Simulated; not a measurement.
`C=N[CH](F)[GeH3]` and `B[CH](F)[GeH3]` differ in one atom or group.

PBE0-D4/def2-TZVP geometries, multiplicity 1. Each molecule was computed in one conformer, which needn't be the lowest.

Scalar relativity is left out up to krypton.

| property | `C=N[CH](F)[GeH3]` |
| --- | --- |
| HOMO–LUMO gap (PBE0/def2-TZVPP) / eV | 6.84 |
| LUMO energy (B3LYP/def2-TZVPP) / eV | -1.30 |
| HOMO energy (PBE/def2-TZVPP) / eV | -6.45 |
| size of the dipole moment (B3LYP/def2-TZVPP) / D | 2.82 |
| HOMO–LUMO gap (ωB97M-V/def2-TZVPP) / eV | 11.24 |
| HOMO energy (PBE0/def2-TZVPP) / eV | -7.88 |

Problem. What does the change do to each property? (Estimate.)

Solution. The calculation gave: 
```csv
property,`B[CH](F)[GeH3]`,shift
HOMO–LUMO gap (PBE0/def2-TZVPP) / eV,6.96,0.12
LUMO energy (B3LYP/def2-TZVPP) / eV,-1.41,-0.11
HOMO energy (PBE/def2-TZVPP) / eV,-6.85,-0.40
size of the dipole moment (B3LYP/def2-TZVPP) / D,1.64,-1.18
HOMO–LUMO gap (ωB97M-V/def2-TZVPP) / eV,11.03,-0.21
HOMO energy (PBE0/def2-TZVPP) / eV,-8.15,-0.27
```

With PBE0 the HOMO falls by 0.27 eV and the LUMO falls by 0.15 eV, so the gap widens by about 0.12 eV. PBE moves the HOMO by -0.40 eV and ωB97M-V by -0.23 eV. Dipoles are sizes alone; their direction can turn.

B3LYP here is the variant with VWN-RPA as its local correlation; programs differ in this.

Positive LUMOs are unbound, so they and the gaps depend on the basis.

Wall-clock times of runs on species here (10 to 11 atoms): PBE0-D4/def2-TZVPP single point (2 runs), 1.7 to 2.5 s each; wB97M-V/def2-TZVPP single point (2 runs), 6 to 9.5 s each; PBE0-D4/def2-TZVP relaxation (2 runs), 28 to 31 s each. They ran on 4 threads of Arm Neoverse V1 or Intel Xeon 6975P-C. The hosts were shared, and the program was a development build.
